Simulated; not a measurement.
Basis sets compared for Al(PMe2H)H3 (C₂H₁₀AlP). Charge 0, multiplicity 1. Geometry PBE-D4/def2-SVP. The program on 4 threads of Arm Neoverse V1 on a shared host; times are rough, and most runs start from earlier orbitals.

Cartesian coordinates in Å:
```
Al 1.1350 -0.8285 -1.8044
P -0.2845 0.4041 -0.2013
C -1.5493 -0.6516 0.6206
C 0.6714 1.1694 1.1737
H -1.0734 1.5068 -0.6625
H -2.2449 -1.0417 -0.1478
H -2.1189 -0.0994 1.3934
H -1.0306 -1.5142 1.0839
H 1.2740 0.3764 1.6592
H 1.3680 1.9192 0.7505
H 0.0148 1.6514 1.9240
H 1.6658 -1.8683 -0.6769
H 2.1461 0.3434 -2.2647
H 0.0266 -1.3671 -2.8475
```

B3LYP takes the VWN-RPA correlation.

Binding counts from free atoms (Al doublet, P quartet, C triplet, H doublet) in the same basis, without a counterpoise term.

| level | functions | energy (Eh) | HOMO (eV) | LUMO (eV) | binding per atom (eV) | wall time |
| --- | --- | --- | --- | --- | --- | --- |
| HF/STO-3G | 38 | -656.5498 | -7.75 | 11.45 | 3.42 | 0.15 s |
| HF/6-31G | 64 | -664.0581 | -10.50 | 3.21 | 2.29 | 0.3 s |
| PBE-D4/def2-SVP | 114 | -665.3380 | -6.21 | -0.58 | 3.34 | 1.2 s |
| B3LYP-D4/6-31G | 64 | -665.9569 | -7.27 | 0.36 | 3.20 | 1 s |
| PBE0-D4/def2-SVP | 114 | -665.4195 | -7.45 | 0.26 | 3.32 | 1.3 s |

Task: Estimate the rows for PBE-D4/def2-TZVP (with forces), B3LYP-D4/def2-TZVP, PBE0-D4/def2-TZVP.

Result: 
```json
{"level": "PBE-D4/def2-TZVP (with forces)", "functions": "196", "energy (Eh)": "-665.6354", "HOMO (eV)": "-6.27", "LUMO (eV)": "-0.87", "binding per atom (eV)": "3.34", "wall time": "2.5 s"}
{"level": "B3LYP-D4/def2-TZVP", "functions": "196", "energy (Eh)": "-666.1254", "HOMO (eV)": "-7.32", "LUMO (eV)": "-0.27", "binding per atom (eV)": "3.34", "wall time": "2.7 s"}
{"level": "PBE0-D4/def2-TZVP", "functions": "196", "energy (Eh)": "-665.7109", "HOMO (eV)": "-7.49", "LUMO (eV)": "-0.03", "binding per atom (eV)": "3.32", "wall time": "2.8 s"}
```
